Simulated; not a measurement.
Compare A (`CCC(C)(C)C(C)=O`) with its isomer B (`C[C@H]1CC[C@@H](O)CC1`).

Gas-phase electronic energies from the program, PBE0-D4/def2-TZVP geometries. CBS: MP2 limit from def2 TZ/QZ plus the TZ coupled-cluster correction, frozen cores. DFT in def2-TZVPP. B3LYP here is the variant with VWN-RPA as its local correlation; programs differ in this. Each species was taken in one conformer, which may not be the lowest.

Question: Which isomer does CCSD(T)/CBS put lower? Give the gap. (An estimate is asked.)

Answer: the program gave: B, by 4.7 kcal/mol.

Question: Give E(B) − E(A) in kcal/mol with PBE-D4, B2PLYP, B3LYP-D4, BLYP-D4, CCSD/def2-TZVPP, ωB97M-V, PBE0-D4. (Estimate.)

Answer: Computed: PBE-D4 -3.2, B2PLYP -1.7, B3LYP-D4 -1.0, BLYP-D4 2.2, CCSD/def2-TZVPP -4.6, ωB97M-V -4.0, PBE0-D4 -6.5. The order is the other way round with BLYP-D4.

Largest T1 diagnostic: 0.012.

At CCSD(T), def2-SVP lies +3.1 kcal/mol from the extrapolated value and def2-TZVPP +1.0 kcal/mol. Leaving LDA and LC-ωPBE aside and taking each functional with its dispersion term where it has one, the values, not all of them listed here, spread over 9.8 kcal/mol, from PBE-QIDH to BLYP-D4. LDA lies −7.5 kcal/mol from PBE without D4.

Wall times of runs on species here (22 atoms): PBE0-D4/def2-TZVPP single point (2 runs), 2.4 to 4.3 s each; CCSD(T)/def2-TZVPP single point (2 runs), 25 to 42 s each. They ran on one NVIDIA H100 GPU, with 2 threads of AMD EPYC 7R13. The hosts and some GPUs were shared, and the program was a development build.
